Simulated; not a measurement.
Values are calculated unless marked as measured or tabulated.
Correlation energies from several functionals, in hartree. Species: Pb2+ [Hg]; Ba [Xe] 6s2; As26+ [He] 2s2 2p3; C3+ [He] 2s1; Fr [Rn] 7s1. Level of theory: non-relativistic Kohn-Sham, exchange-only LDA, spin-polarised, spherical densities, point nucleus (a radial shooting solver on a logarithmic mesh with Libxc functionals). Every spin shell is full or empty, so the densities are truly spherical. Functionals are evaluated on that one density, not self-consistently.

PW92: Pb2+ -8.4586; Ba -5.3535; As26+ -0.75744; C3+ -0.20265; Fr -9.0752
VWN5: Pb2+ -8.4929; Ba -5.3760; As26+ -0.76034; C3+ -0.20364; Fr -9.1111
PBEsol: Pb2+ -5.5688; Ba -3.3996; As26+ -0.27797; C3+ -0.072577; Fr -6.0008
PW91: Pb2+ -5.3403; Ba -3.2455; As26+ -0.28380; C3+ -0.067429; Fr -5.7522
AM05: Pb2+ -7.9753; Ba -4.9924; As26+ -0.67946; C3+ -0.17732; Fr -8.5612
OP (B88): Pb2+ -4.3129; Ba -2.7443; As26+ -0.28650; C3+ -0.075802; Fr -4.6117
B95: Pb2+ -6.1929; Ba -3.6849; As26+ -0.35606; C3+ -0.072840; Fr -6.6718
Tao-Mo: Pb2+ -4.8683; Ba -2.9067; As26+ -0.19845; C3+ -0.039096; Fr -5.2454

Timing: 5 timed runs behind this needed 0.12 to 0.43 s of wall time each (median 0.34 s), on one thread (processor not recorded).
